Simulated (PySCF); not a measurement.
PySCF input file for C2H8F2Si2, SMILES FC(F)C([SiH3])[SiH3], PBE/def2-TZVP. Geometry: B3LYP-D3(BJ)/def2-SVP. The structure was generated by enumeration, and PubChem lists no compound with its InChIKey, so it may never have been made. The values are those of a single conformer.

```python
import numpy as np
from pyscf import gto, scf, dft, lo
from pyscf.data import radii
from pyscf.prop.polarizability import rks as pol

mol = gto.M(
    atom='''
    F     0.72514874    1.15500602    1.26594328
    C     0.50127113    1.21078372   -0.08168820
    F    -0.49649803    2.12511819   -0.27962929
    C     0.10176818   -0.15390956   -0.60115446
    Si   -1.70709546   -0.59520190   -0.16777588
    Si    1.30687837   -1.51252014   -0.02433600
    H     1.41422648    1.61393681   -0.55427850
    H     0.16081868   -0.12870356   -1.70361805
    H    -1.96931026   -0.31972358    1.26955577
    H    -1.88517245   -2.05457206   -0.42367200
    H    -2.66636081    0.15868061   -1.01992782
    H     0.99223908   -1.94711050    1.36345920
    H     2.70733398   -1.00042536   -0.07732773
    H     1.17317255   -2.67633653   -0.94439476
    ''',
    basis='def2-TZVP',
    charge=0,
    spin=0,
    max_memory=1600,
    verbose=4,
)
mf = dft.RKS(mol, xc='pbe').density_fit(auxbasis='def2-universal-jkfit')
mf.grids.level = 3
mf.conv_tol = 1e-10
mf.max_cycle = 100
mf.kernel()
mf.analyze()

dm = mf.make_rdm1()
dma, dmb = (dm[0], dm[1]) if dm.ndim == 3 else (dm / 2, dm / 2)
S, Zs, sl = mol.intor('int1e_ovlp'), mol.atom_charges(), mol.aoslice_by_atom()[:, 2:]
def atom_sum(d, blocks=sl):
    return np.array([d[p0:p1].sum() for p0, p1 in blocks])
pop = {'Mulliken': (atom_sum(np.diag(dma @ S)), atom_sum(np.diag(dmb @ S)))}
for name, c in (('lowdin', lo.orth_ao(mol, 'lowdin', pre_orth_ao=None)), ('meta_lowdin', lo.orth_ao(mol, 'meta_lowdin'))):
    c = S @ c
    pop[name] = (atom_sum(np.diag(c.T @ dma @ c)), atom_sum(np.diag(c.T @ dmb @ c)))
orbo = mf.mo_coeff[:, mf.mo_occ > 0]
c = S @ lo.vec_lowdin(lo.iao.iao(mol, orbo), S)
ref = lo.iao.reference_mol(mol).aoslice_by_atom()[:, 2:]
pop['IAO'] = (atom_sum(np.diag(c.T @ dma @ c), ref), atom_sum(np.diag(c.T @ dmb @ c), ref))
for name, (a, b) in pop.items():
    print(name, 'charges', (Zs - a - b).round(4), 'spin', (a - b).round(4))
PS, RS = (dma + dmb) @ S, (dma - dmb) @ S
mayer = np.array([[(PS[a:b, c:d] * PS[c:d, a:b].T + RS[a:b, c:d] * RS[c:d, a:b].T).sum() for c, d in sl] for a, b in sl])
c = S @ lo.orth_ao(mol, 'lowdin', pre_orth_ao=None)
wa, wb = c.T @ dma @ c, c.T @ dmb @ c
wiberg = np.array([[2 * (wa[a:b, e:f]**2 + wb[a:b, e:f]**2).sum() for e, f in sl] for a, b in sl])
for i in range(mol.natm):
    for j in range(i):
        if max(mayer[i, j], wiberg[i, j]) > 0.1:
            print(f'bond order {mol.atom_symbol(j)}{j + 1}-{mol.atom_symbol(i)}{i + 1}: Mayer {mayer[i, j]:.3f}, Wiberg (Lowdin) {wiberg[i, j]:.3f}')
# multipoles about the centre of nuclear charge
Zn = np.array([gto.charge(mol.atom_pure_symbol(i)) for i in range(mol.natm)])
O = Zn @ mol.atom_coords() / Zn.sum()
R = mol.atom_coords() - O
with mol.with_common_orig(O):
    r, rr = mol.intor('int1e_r'), mol.intor('int1e_rr').reshape(3, 3, mol.nao, mol.nao)
dip = (Zs @ R - np.einsum('xij,ij->x', r, dma + dmb)) * 2.541746473
q2 = np.einsum('a,ax,ay->xy', Zs, R, R) - np.einsum('xyij,ij->xy', rr, dma + dmb)
quad = (1.5 * q2 - 0.5 * np.trace(q2) * np.eye(3)) * 1.3450342
print('dipole / D', dip.round(4), 'traceless quadrupole (Buckingham) / D A', quad.round(4))
# charges fitted to the electrostatic potential on shells of 1.4 to 2.0 van der Waals radii
rv = radii.VDW[Zn]
leb = dft.LebedevGrid.MakeAngularGrid(50)[:, :3]
pts = np.vstack([p for s in (1.4, 1.6, 1.8, 2.0) for i in range(mol.natm) for p in [mol.atom_coord(i) + s * rv[i] * leb]
                 for p in [p[(np.linalg.norm(p[:, None] - mol.atom_coords(), axis=2) >= s * rv - 1e-6).all(1)]]])
A = 1 / np.linalg.norm(pts[:, None] - mol.atom_coords(), axis=2)
V = A @ Zs - np.hstack([np.einsum('gij,ij->g', mol.intor('int1e_grids', grids=p), dma + dmb) for p in np.array_split(pts, 40)])
n = mol.natm
esp = np.linalg.solve(np.block([[A.T @ A, np.ones((n, 1))], [np.ones((1, n)), np.zeros((1, 1))]]), np.r_[A.T @ V, mol.charge])[:n]
print('ESP charges', esp.round(4))
p = pol.Polarizability(mf)
p.max_cycle_cphf = 60
try:
    alpha = p.polarizability()
except RuntimeError as err:
    print('polarisability failed:', err)
```

Output:

```
PySCF version 2.14.0

[INPUT] verbose = 4
[INPUT] num. atoms = 14
[INPUT] num. electrons = 66
[INPUT] charge = 0
[INPUT] spin (= nelec alpha-beta = 2S) = 0
[INPUT] symmetry False subgroup None
[INPUT] Mole.unit = angstrom
[INPUT] Symbol           X                Y                Z      unit          X                Y                Z       unit  Magmom
[INPUT]  1 F      0.725148740000   1.155006020000   1.265943280000 AA    1.370332518173   2.182645050024   2.392286088434 Bohr   0.0
[INPUT]  2 C      0.501271130000   1.210783720000  -0.081688200000 AA    0.947265149851   2.288049626882  -0.154368325609 Bohr   0.0
[INPUT]  3 F     -0.496498030000   2.125118190000  -0.279629290000 AA   -0.938245298086   4.015891361431  -0.528422774507 Bohr   0.0
[INPUT]  4 C      0.101768180000  -0.153909560000  -0.601154460000 AA    0.192313988395  -0.290846916352  -1.136017287961 Bohr   0.0
[INPUT]  5 Si    -1.707095460000  -0.595201900000  -0.167775880000 AA   -3.225942887888  -1.124768579821  -0.317050463508 Bohr   0.0
[INPUT]  6 Si     1.306878370000  -1.512520140000  -0.024336000000 AA    2.469642197418  -2.858248822489  -0.045988374967 Bohr   0.0
[INPUT]  7 H      1.414226480000   1.613936810000  -0.554278500000 AA    2.672500725308   3.049898553254  -1.047434561735 Bohr   0.0
[INPUT]  8 H      0.160818680000  -0.128703560000  -1.703618050000 AA    0.303903260914  -0.243214479657  -3.219371535366 Bohr   0.0
[INPUT]  9 H     -1.969310260000  -0.319723580000   1.269555770000 AA   -3.721457045696  -0.604190001765   2.399112705161 Bohr   0.0
[INPUT] 10 H     -1.885172450000  -2.054572060000  -0.423672000000 AA   -3.562459628075  -3.882578496583  -0.800624046647 Bohr   0.0
[INPUT] 11 H     -2.666360810000   0.158680610000  -1.019927820000 AA   -5.038691680173   0.299862894179  -1.927384246625 Bohr   0.0
[INPUT] 12 H      0.992239080000  -1.947110500000   1.363459200000 AA    1.875060111290  -3.679505579265   2.576564470019 Bohr   0.0
[INPUT] 13 H      2.707333980000  -1.000425360000  -0.077327730000 AA    5.116119749929  -1.890529938469  -0.146128231534 Bohr   0.0
[INPUT] 14 H      1.173172550000  -2.676336530000  -0.944394760000 AA    2.216974816358  -5.057543058869  -1.784647449874 Bohr   0.0

nuclear repulsion = 389.840250631983
number of shells = 102
number of NR pGTOs = 374
number of NR cGTOs = 246
basis = def2-TZVP
ecp = {}


******** <class 'pyscf.df.df_jk.DFRKS'> ********
method = DFRKS
initial guess = minao
damping factor = 0
level_shift factor = 0
DIIS = <class 'pyscf.scf.diis.CDIIS'>
diis_start_cycle = 1
diis_space = 8
diis_damp = 0
SCF conv_tol = 1e-10
SCF conv_tol_grad = None
SCF max_cycles = 100
direct_scf = False
XC library pyscf.dft.libxc version 7.1.2
    S. Lehtola, C. Steigemann, M. J. T. Oliveira, and M. A. L. Marques,  SoftwareX 7, 1–5 (2018)
XC functionals = pbe
    J. P. Perdew, K. Burke, and M. Ernzerhof,  Phys. Rev. Lett. 77, 3865 (1996)
    J. P. Perdew, K. Burke, and M. Ernzerhof,  Phys. Rev. Lett. 78, 1396 (1997)
    J. P. Perdew, K. Burke, and M. Ernzerhof,  Phys. Rev. Lett. 77, 3865 (1996)
    J. P. Perdew, K. Burke, and M. Ernzerhof,  Phys. Rev. Lett. 78, 1396 (1997)
radial grids:
    Treutler-Ahlrichs [JCP 102, 346 (1995); DOI:10.1063/1.469408] (M4) radial grids

becke partition: Becke, JCP 88, 2547 (1988); DOI:10.1063/1.454033
pruning grids: <function nwchem_prune>
grids dens level: 3
symmetrized grids: False
atomic radii adjust function: <function treutler_atomic_radii_adjust>
small_rho_cutoff = 0
Set gradient conv threshold to 1e-05
Initial guess from minao.
tot grids = 173584
init E= -859.407776882747
  HOMO = -0.330666379476896  LUMO = -0.0490346520801411  gap/eV = 7.66359
cycle= 1 E= -859.123757279274  delta_E= 0.284  |g|= 0.752  |ddm|= 2.76
  HOMO = -0.223002972430509  LUMO = -0.00716153693686894  gap/eV = 5.87334
cycle= 2 E= -858.908995198285  delta_E= 0.215  |g|= 1.37  |ddm|= 1.43
  HOMO = -0.27489190655605  LUMO = -0.0171667611882705  gap/eV = 7.01306
cycle= 3 E= -859.216903722805  delta_E= -0.308  |g|= 0.119  |ddm|= 0.996
  HOMO = -0.284714784065865  LUMO = -0.0224080640121973  gap/eV = 7.13773
cycle= 4 E= -859.218475931424  delta_E= -0.00157  |g|= 0.0678  |ddm|= 0.107
  HOMO = -0.280805324702896  LUMO = -0.021329238176345  gap/eV = 7.06070
cycle= 5 E= -859.219481435598  delta_E= -0.00101  |g|= 0.013  |ddm|= 0.0528
  HOMO = -0.282126295879406  LUMO = -0.0217533221862896  gap/eV = 7.08511
cycle= 6 E= -859.219528119355  delta_E= -4.67e-05  |g|= 0.00289  |ddm|= 0.0142
  HOMO = -0.281733540633801  LUMO = -0.0215209634189433  gap/eV = 7.08074
cycle= 7 E= -859.219530563864  delta_E= -2.44e-06  |g|= 0.000564  |ddm|= 0.00358
  HOMO = -0.28172572696022  LUMO = -0.0215234879081449  gap/eV = 7.08046
cycle= 8 E= -859.219530645314  delta_E= -8.15e-08  |g|= 0.00018  |ddm|= 0.000707
  HOMO = -0.281732878819971  LUMO = -0.0215285229395118  gap/eV = 7.08052
cycle= 9 E= -859.219530651111  delta_E= -5.8e-09  |g|= 0.000102  |ddm|= 0.000204
[...]
pop of  2 F 4f+0          0.00003
pop of  2 F 4f+1          0.00004
pop of  2 F 4f+2          0.00001
pop of  2 F 4f+3          0.00008
pop of  3 C 1s            1.99985
pop of  3 C 2s            1.09399
pop of  3 C 3s            0.00112
pop of  3 C 4s            0.00278
pop of  3 C 5s            0.00025
pop of  3 C 2px           1.21247
pop of  3 C 2py           1.08559
pop of  3 C 2pz           1.13245
pop of  3 C 3px           0.00140
pop of  3 C 3py           0.00195
pop of  3 C 3pz           0.00220
pop of  3 C 4px           0.00110
pop of  3 C 4py           0.00081
pop of  3 C 4pz           0.00069
pop of  3 C 3dxy          0.00067
pop of  3 C 3dyz          0.00074
pop of  3 C 3dz^2         0.00105
pop of  3 C 3dxz          0.00039
pop of  3 C 3dx2-y2       0.00043
pop of  3 C 4dxy          0.00029
pop of  3 C 4dyz          0.00029
pop of  3 C 4dz^2         0.00054
pop of  3 C 4dxz          0.00017
pop of  3 C 4dx2-y2       0.00034
pop of  3 C 4f-3          0.00032
pop of  3 C 4f-2          0.00007
pop of  3 C 4f-1          0.00009
pop of  3 C 4f+0          0.00100
pop of  3 C 4f+1          0.00008
pop of  3 C 4f+2          0.00004
pop of  3 C 4f+3          0.00046
pop of  4 Si 1s           1.99998
pop of  4 Si 2s           1.99955
pop of  4 Si 3s           1.09422
pop of  4 Si 4s           0.00349
pop of  4 Si 5s           0.00025
pop of  4 Si 2px          1.99978
pop of  4 Si 2py          1.99978
pop of  4 Si 2pz          1.99978
pop of  4 Si 3px          0.72467
pop of  4 Si 3py          0.84224
pop of  4 Si 3pz          0.85598
pop of  4 Si 4px          0.00680
pop of  4 Si 4py          0.00840
pop of  4 Si 4pz          0.00798
pop of  4 Si 5px          0.00081
pop of  4 Si 5py          0.00055
pop of  4 Si 5pz          0.00045
pop of  4 Si 6px          0.00012
pop of  4 Si 6py          0.00008
pop of  4 Si 6pz          0.00008
pop of  4 Si 3dxy         0.00270
pop of  4 Si 3dyz         0.00309
pop of  4 Si 3dz^2        0.00684
pop of  4 Si 3dxz         0.00354
pop of  4 Si 3dx2-y2      0.00664
pop of  4 Si 4dxy         0.00196
pop of  4 Si 4dyz         0.00069
pop of  4 Si 4dz^2        0.00188
pop of  4 Si 4dxz         0.00169
pop of  4 Si 4dx2-y2      0.00179
pop of  4 Si 4f-3         0.00057
pop of  4 Si 4f-2         0.00013
pop of  4 Si 4f-1         0.00029
pop of  4 Si 4f+0         0.00059
pop of  4 Si 4f+1         0.00029
pop of  4 Si 4f+2         0.00008
pop of  4 Si 4f+3         0.00020
pop of  5 Si 1s           1.99998
pop of  5 Si 2s           1.99955
pop of  5 Si 3s           1.09257
pop of  5 Si 4s           0.00327
pop of  5 Si 5s           0.00025
pop of  5 Si 2px          1.99978
pop of  5 Si 2py          1.99978
pop of  5 Si 2pz          1.99978
pop of  5 Si 3px          0.79562
pop of  5 Si 3py          0.77723
pop of  5 Si 3pz          0.84580
pop of  5 Si 4px          0.00662
pop of  5 Si 4py          0.00743
pop of  5 Si 4pz          0.00812
pop of  5 Si 5px          0.00069
pop of  5 Si 5py          0.00072
pop of  5 Si 5pz          0.00048
pop of  5 Si 6px          0.00010
pop of  5 Si 6py          0.00010
pop of  5 Si 6pz          0.00008
pop of  5 Si 3dxy         0.00506
pop of  5 Si 3dyz         0.00642
pop of  5 Si 3dz^2        0.00589
pop of  5 Si 3dxz         0.00183
pop of  5 Si 3dx2-y2      0.00407
pop of  5 Si 4dxy         0.00089
pop of  5 Si 4dyz         0.00201
pop of  5 Si 4dz^2        0.00186
pop of  5 Si 4dxz         0.00030
pop of  5 Si 4dx2-y2      0.00273
pop of  5 Si 4f-3         0.00042
pop of  5 Si 4f-2         0.00010
pop of  5 Si 4f-1         0.00052
pop of  5 Si 4f+0         0.00043
pop of  5 Si 4f+1         0.00017
pop of  5 Si 4f+2         0.00024
pop of  5 Si 4f+3         0.00024
pop of  6 H 1s            0.87527
pop of  6 H 2s            0.00588
pop of  6 H 3s            0.00344
pop of  6 H 2px           0.00088
pop of  6 H 2py           0.00052
pop of  6 H 2pz           0.00051
pop of  7 H 1s            0.84725
pop of  7 H 2s            0.00375
pop of  7 H 3s            0.00251
pop of  7 H 2px           0.00020
pop of  7 H 2py           0.00009
pop of  7 H 2pz           0.00055
pop of  8 H 1s            1.05906
pop of  8 H 2s            0.00362
pop of  8 H 3s            0.00049
pop of  8 H 2px           0.00012
pop of  8 H 2py           0.00016
pop of  8 H 2pz           0.00308
pop of  9 H 1s            1.07250
pop of  9 H 2s            0.00297
pop of  9 H 3s            0.00055
pop of  9 H 2px           0.00010
pop of  9 H 2py           0.00305
pop of  9 H 2pz           0.00011
pop of  10 H 1s           1.06210
pop of  10 H 2s           0.00345
pop of  10 H 3s           0.00048
pop of  10 H 2px          0.00129
pop of  10 H 2py          0.00094
pop of  10 H 2pz          0.00105
pop of  11 H 1s           1.06401
pop of  11 H 2s           0.00339
pop of  11 H 3s           0.00054
pop of  11 H 2px          0.00019
pop of  11 H 2py          0.00028
pop of  11 H 2pz          0.00291
pop of  12 H 1s           1.06864
pop of  12 H 2s           0.00318
pop of  12 H 3s           0.00055
pop of  12 H 2px          0.00275
pop of  12 H 2py          0.00042
pop of  12 H 2pz          0.00001
pop of  13 H 1s           1.06849
pop of  13 H 2s           0.00307
pop of  13 H 3s           0.00052
pop of  13 H 2px          0.00006
pop of  13 H 2py          0.00201
pop of  13 H 2pz          0.00123
 [note: PySCF takes these on meta-Lowdin orbitals]
 ** Mulliken atomic charges  **
charge of    0F =     -0.28143
charge of    1C =      0.43289
charge of    2F =     -0.28051
charge of    3C =     -0.54364
charge of    4Si =      0.42203
charge of    5Si =      0.42885
charge of    6H =      0.11351
charge of    7H =      0.14565
charge of    8H =     -0.06654
charge of    9H =     -0.07928
charge of   10H =     -0.06930
charge of   11H =     -0.07131
charge of   12H =     -0.07555
charge of   13H =     -0.07537
Dipole moment(X, Y, Z, Debye):  0.75495, -0.70340, -1.48290
Mulliken charges [-0.1683  0.2281 -0.1659 -0.2098  0.0973  0.1051  0.0846  0.108  -0.0024
 -0.0186 -0.0138 -0.0064 -0.0202 -0.0179] spin [0. 0. 0. 0. 0. 0. 0. 0. 0. 0. 0. 0. 0. 0.]
lowdin charges [ 0.1652 -0.5116  0.1629 -0.4696  0.2473  0.2474  0.1264  0.1749 -0.021
 -0.022  -0.0269 -0.0216 -0.0258 -0.0254] spin [0. 0. 0. 0. 0. 0. 0. 0. 0. 0. 0. 0. 0. 0.]
meta_lowdin charges [-0.2814  0.4329 -0.2805 -0.5436  0.422   0.4288  0.1135  0.1457 -0.0665
 -0.0793 -0.0693 -0.0713 -0.0756 -0.0754] spin [0. 0. 0. 0. 0. 0. 0. 0. 0. 0. 0. 0. 0. 0.]
IAO charges [-0.2931  0.4272 -0.2904 -0.6754  0.5538  0.5609  0.1439  0.1743 -0.0936
 -0.1077 -0.0959 -0.0985 -0.1019 -0.1037] spin [0. 0. 0. 0. 0. 0. 0. 0. 0. 0. 0. 0. 0. 0.]
bond order F1-C2: Mayer 1.085, Wiberg (Lowdin) 1.703
bond order C2-F3: Mayer 1.092, Wiberg (Lowdin) 1.708
bond order F1-C4: Mayer -0.012, Wiberg (Lowdin) 0.113
bond order C2-C4: Mayer 1.003, Wiberg (Lowdin) 1.246
bond order F3-C4: Mayer -0.024, Wiberg (Lowdin) 0.112
bond order C2-Si5: Mayer 0.023, Wiberg (Lowdin) 0.164
bond order C4-Si5: Mayer 0.953, Wiberg (Lowdin) 1.089
bond order C2-Si6: Mayer 0.042, Wiberg (Lowdin) 0.170
bond order C4-Si6: Mayer 0.953, Wiberg (Lowdin) 1.099
bond order Si5-Si6: Mayer 0.069, Wiberg (Lowdin) 0.190
bond order C2-H7: Mayer 0.966, Wiberg (Lowdin) 0.860
bond order C4-H8: Mayer 0.882, Wiberg (Lowdin) 0.774
bond order Si5-H9: Mayer 0.948, Wiberg (Lowdin) 0.949
bond order Si5-H10: Mayer 0.945, Wiberg (Lowdin) 0.936
bond order Si5-H11: Mayer 0.942, Wiberg (Lowdin) 0.949
bond order Si6-H12: Mayer 0.946, Wiberg (Lowdin) 0.948
bond order Si6-H13: Mayer 0.941, Wiberg (Lowdin) 0.941
bond order Si6-H14: Mayer 0.942, Wiberg (Lowdin) 0.945
dipole / D [ 0.755  -0.7034 -1.4829] traceless quadrupole (Buckingham) / D A [[ 1.5316  2.4505 -2.1568]
 [ 2.4505 -2.8618 -1.8504]
 [-2.1568 -1.8504  1.3303]]
ESP charges [-0.1333  0.1325 -0.1552 -0.2004  0.1379  0.0797  0.1188  0.1546 -0.0069
 -0.0399 -0.0318 -0.0046 -0.0277 -0.0237]
Isotropic polarizability 81.7434178726
Polarizability anisotropy 16.9685052243
```

Self-consistency was reached. The polarisabilities are in bohr³. The anisotropy that PySCF prints is formed from the diagonal elements of the tensor alone, so it depends on the orientation of the molecule; the off-diagonal elements here (xy −2.95, xz 1.29, yz −0.24) make the rotationally invariant anisotropy somewhat larger.
